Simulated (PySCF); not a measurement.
A fit for the ¹⁹F shielding

GIAO PBE0/pcSseg-1 on GFN2-xTB geometries (PySCF 2.14.0 with density-fitted response routines, gas phase, non-relativistic):

```csv
SMILES,IAO charge (e) of F,σ(F) (ppm)
C/C(=C\Cl)C(F)=C=O,-0.265,486.7
C#C/C=C(/C)C(F)=C=O,-0.272,509.5
C/C(=C\C#N)C(F)=C=O,-0.260,469.6
[H]/N=C\C=C(\C)C(F)=C=O,-0.271,510.6
CO/C=C(\C)C(F)=C=O,-0.272,502.8
```

Question: Fit σ(F) as a line in the IAO charge of F. How well does it hold?

Answer: σ = -360.1 − 3193.9 x, with x in e; correlation -0.97, rms deviation 3.5 ppm, largest 5.8 ppm at `CO/C=C(\C)C(F)=C=O`. A charge says how many electrons sit at the atom, not how easily they circulate, so such a line holds only within like compounds.

Question: A further member, `C/C(=C\C=O)C(F)=C=O`, has x = -0.261. What does the line predict, and what does the calculation give?

Answer: The line gives 473.5 ppm; the calculation 460.5 ppm, a difference of -13.0 ppm, outside the usual scatter of the fit.

Cost: 6 timed runs behind this (PBE0/pcSseg-1 NMR shielding; inputs of 12 to 16 atoms) needed 20 to 30 s of wall time each (median 27 s), on one thread of Arm Neoverse V1. The hosts were shared, so the times are rough.
